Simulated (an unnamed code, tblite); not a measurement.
Removing and adding an electron: Cu(en)(ox) (C4H8CuN2O4). Charge 0, multiplicity 2. Geometry: r2SCAN-D4/def2-SVP. The unnamed code, gas phase; energy differences of separate SCF runs; the oxidised species is a triplet (the singlet lies 0.35 eV higher at PBE0-D4/def2-TZVP); the reduced species is a singlet (the triplet lies 0.90 eV higher at PBE0-D4/def2-TZVP).

| atom | x (Å) | y (Å) | z (Å) |
| --- | --- | --- | --- |
| Cu1 | -0.159 | 0.530 | 0.346 |
| N2 | 0.116 | -1.493 | 0.673 |
| C3 | 0.125 | -2.175 | -0.628 |
| C4 | 0.863 | -1.298 | -1.640 |
| N5 | 0.279 | 0.049 | -1.616 |
| H6 | 0.993 | -1.620 | 1.185 |
| H7 | -0.627 | -1.813 | 1.297 |
| H8 | 0.580 | -3.180 | -0.592 |
| H9 | -0.922 | -2.303 | -0.948 |
| H10 | 1.923 | -1.211 | -1.348 |
| H11 | 0.840 | -1.767 | -2.640 |
| H12 | -0.580 | 0.110 | -2.168 |
| H13 | 0.903 | 0.772 | -1.978 |
| O14 | -0.328 | 2.376 | -0.013 |
| C15 | -0.649 | 3.054 | 1.066 |
| O16 | -0.805 | 4.255 | 1.098 |
| C17 | -0.820 | 2.171 | 2.346 |
| O18 | -1.127 | 2.653 | 3.414 |
| O19 | -0.604 | 0.890 | 2.145 |

The xTB rows come from tblite. Single mean-field runs in def2-TZVP are fitted with def2-universal-jkfit. No other spin state of charge 0 was run. The order of the spin states hangs on the level: the singlet lies 0.36 eV below the triplet at PBE-D4/def2-TZVP, but 0.35 eV above it at PBE0-D4/def2-TZVP. The singlet is doubtful at PBE0-D4/def2-TZVP (restricted singlet with a triplet 0.35 eV lower at the same geometry).

(1) Estimate orbital energies and vertical ionisation energies and electron affinities at: GFN1-xTB; GFN2-xTB; PBE-D4/def2-TZVP; revPBE-D4/def2-TZVP; PBE0-D4/def2-TZVP.

Answers

(1) 
```csv
level,−HOMO (eV),vertical IE (eV),−LUMO (eV),vertical EA (eV),HOMO–LUMO gap (eV),IE − EA (eV),remarks
GFN1-xTB,–,13.34,–,7.45,–,5.89,–
GFN2-xTB,–,12.56,–,6.36,–,6.20,–
PBE-D4/def2-TZVP,4.61,7.59,3.59,–,1.02,–,lower spin may lie lower (+1 triplet)
revPBE-D4/def2-TZVP,4.50,7.55,3.47,–,1.02,–,lower spin may lie lower (+1 triplet)
PBE0-D4/def2-TZVP,5.94,7.95,2.42,–,3.52,–,–
```

Relaxing the oxidised species (r2SCAN-D4/def2-SVP) changes its energy by -0.49 eV at PBE-D4/def2-TZVP, so the adiabatic ionisation energy to this nearest minimum is 7.10 eV. On the way the bond C15–C17 breaks. At PBE0-D4/def2-TZVP it is 7.18 eV.  Run but left out: PBE-D4/def2-TZVP, revPBE-D4/def2-TZVP (charge -1 singlet: an occupied level 0.10 to 0.12 eV above an empty one); PBE0-D4/def2-TZVP (charge -1 singlet: restricted singlet whose occupied levels cross empty ones at other levels, untested at these).   HOMO and LUMO are the levels of the spin that leaves or enters (xTB has no such levels and no spin-polarisation term). Other spin states of the ions may lie lower, which would lower the ionisation energy or raise the affinity. Raw xTB energy differences between charge states are shifted by several eV; the methods need an empirical correction for them.

Wall-clock times with 19 atoms in the input: revPBE-D4/def2-TZVP single point in the unnamed code (2 runs), 3.3 to 4 s each on one NVIDIA H100 GPU, with 2 threads; PBE-D4/def2-TZVP single point in the unnamed code (3 runs), 3.3 to 4.6 s each on one NVIDIA H100 GPU, with 2 threads; PBE0-D4/def2-TZVP single point in the unnamed code (2 runs), 3 to 5.5 s each on one NVIDIA H100 GPU, with 2 threads. They ran on 2 threads of AMD EPYC 7R13, plus one NVIDIA H100 GPU. The times give a sense of scale, and aren't a controlled comparison. The hosts and some GPUs were shared with other jobs. The unnamed code was a development build.
